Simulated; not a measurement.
Values are calculated unless marked as measured or tabulated.
All-electron atom: Sc II in [Ne] 3s2 3p5 3d1 4s2 (not the ground configuration). Code: a radial shooting solver on a logarithmic mesh with Libxc functionals. Model: scalar-relativistic Kohn-Sham, PBEsol, spin-polarised, spherical densities, finite nucleus; open shells are filled with parallel spins first; Fermi nuclear charge, rms radius 3.5459 fm.

Normalised radial functions P(r) = r R(r), r in bohr:

r           3p up
0.002383   0.0007
0.003555   0.0014
0.005303   0.0030
0.007848   0.0062
0.01171    0.0131
0.01747    0.0272
0.02606    0.0549
0.03856    0.1051
0.05753    0.1916
0.08582    0.3180
0.128      0.4576
0.1895     0.5205
0.2827     0.3630
0.4217    -0.1057
0.6291    -0.7104
0.931     -1.0151
1.389     -0.7870
2.072     -0.3334
3.091     -0.0694
4.574     -0.0057
6.824     -0.0001
10.18     0.0000

3p up: eigenvalue -48.172 eV, 1 radial node at r = 0.392 bohr, <r> = 1.13 bohr, 90 % of the charge inside 1.73 bohr.

Cost: the run behind this took 0.12 s (wall time) on one thread (processor not recorded).
